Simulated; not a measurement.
Abstraction of F: SiH(CH3)F2 + C4H9 → SiH(CH3)F + C4H9F

Species: SiH(CH3)F2, singlet; C4H9 (2-butyl radical) `C[CH]CC`, doublet; SiH(CH3)F, doublet; C4H9F `CCC(C)F`, singlet. A radical takes F: the energy is the difference in strength between the Si–F bond broken and the C–F bond made.

Shapes, held fixed at every level: PBE0-D4/def2-TZVP. Flexible molecules stand in one conformer, not always the lowest. Programs: an electronic-structure code. The zero-point and thermal change to 298 K, harmonic and unscaled (PBE0-D4/def2-TZVP), is +6.3 kJ/mol.

```tsv
level	kind	ΔH(298 K) (kJ/mol)	less CCSD(T)/CBS estimate	core time (sum over the molecules)
MP2/def2-TZVPP	perturbation theory	+195.3	-4.0	–
HF/def2-SVP	Hartree–Fock	+195.9	-3.4	–
SPW92/def2-TZVPP	LDA	+166.6	-32.7	19 s
r2SCAN-D4/def2-TZVPP	meta-GGA	+198.7	-0.6	64 s
BHLYP-D4/def2-TZVPP	global hybrid	+207.1	+7.8	46 s
B2PLYP/def2-TZVPP	double hybrid	+198.5	-0.8	71 s
CCSD(T)/CBS estimate	coupled cluster or CI	+199.3	0.0	2.1 h
```

The highest level, CCSD(T)/CBS estimate, gives ΔH(298 K) = +199.3 kJ/mol; the levels span +166.6 to +207.1. The column of differences is taken from that level and isn't an error. No measured value is set beside it here. Open shells run unrestricted. The CBS estimate extrapolates MP2 from def2-TZVPP and def2-QZVPP and adds CCSD(T) − MP2 in the triple-zeta set, cores frozen. Core time is wall time times threads, on shared x86 and Arm servers, and rough.

Timing: 28 of the runs behind this (inputs of 7 to 14 atoms) took 1 s to 24 min of wall time each (median 6 s), on 2 to 4 threads of AMD EPYC 7R13 or Arm Neoverse V1 (where recorded), plus one NVIDIA H100 GPU for one of the runs. Some hosts and some GPUs were shared with other jobs. The program was a development build.
